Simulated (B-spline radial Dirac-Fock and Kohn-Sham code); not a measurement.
**Subshell cross sections of Fl, photon energy 48.7 eV**

System: the free flerovium atom, configuration 1s2 2s2 2p6 3s2 3p6 3d10 4s2 4p6 4d10 4f14 5s2 5p6 5d10 5f14 6s2 6p6 6d10 7s2 7p2 (predicted ground configuration).

Input file task.json (cfg lists n, l and occupation; rrms is the nuclear radius in fm):

```json
{"items": [{
  "Z": 114,
  "q": 0,
  "cfg": [[1, 0, 2], [2, 0, 2], [2, 1, 6], [3, 0, 2], [3, 1, 6], [3, 2, 10], [4, 0, 2], [4, 1, 6], [4, 2, 10], [4, 3, 14], [5, 0, 2], [5, 1, 6], [5, 2, 10], [5, 3, 14], [6, 0, 2], [6, 1, 6], [6, 2, 10], [7, 0, 2], [7, 1, 2]],
  "A": 290,
  "rrms": 6.1036,
  "do": ["binding", "quiet", "photo"],
  "hv": [34.9, 48.7, 51.4, 62.7, 79.9, 108.0, 273.0, 816.0, 887.0, 1260.0, 1270.0, 1620.0, 3620.0, 3730.0, 3860.0, 5090.0, 6830.0, 9670.0, 46800.0, 68100.0, 89600.0, 92000.0, 147000.0]
}]}
```

Launch: `python xray_run.py task.json out`

Calculated with a radial finite-basis atomic code, using independent-particle photoionisation in a Dirac-Hartree-Slater potential with a Latter tail, all multipoles, thresholds from Dirac-Fock ΔSCF. The asymmetry parameter β is from the dipole term alone. Kinetic energies are from the vacuum level. Open shells are spread statistically over j, without multiplet splitting.

The last column is dσ/dΩ = σ/(4π) · [1 − (β/2) P₂(cos θ)] at θ = 90° from the beam of unpolarised light.

| subshell | electrons | binding (eV) | kinetic (eV) | σ (kb) | β | dσ/dΩ (kb/sr) |
| --- | --- | --- | --- | --- | --- | --- |
| P4 (6d3/2) | 4 | 23.42 | 25.28 | 13900 | 0.47 | 1240 |
| P5 (6d5/2) | 6 | 19.32 | 29.38 | 15700 | 0.84 | 1520 |
| Q1 (7s) | 2 | 18.47 | 30.23 | 502 | 0.33 | 43.2 |
| Q2 (7p1/2) | 0.67 | 9.33 | 39.37 | 386 | 1.85 | 44.9 |
| Q3 (7p3/2) | 1.33 | 4.67 | 44.03 | 77.5 | 1.86 | 9.04 |

Branching ratios of the spin-orbit partners (statistical value in brackets): 6d 1.13 (1.50), 7p 0.20 (2.00).

At such low photon energies correlation between channels can change these cross sections by tens of per cent.

Run: 7.8 s of CPU time on 1 thread of Intel(R) Xeon(R) 6975P-C (shared host), peak memory 0.52 GiB.
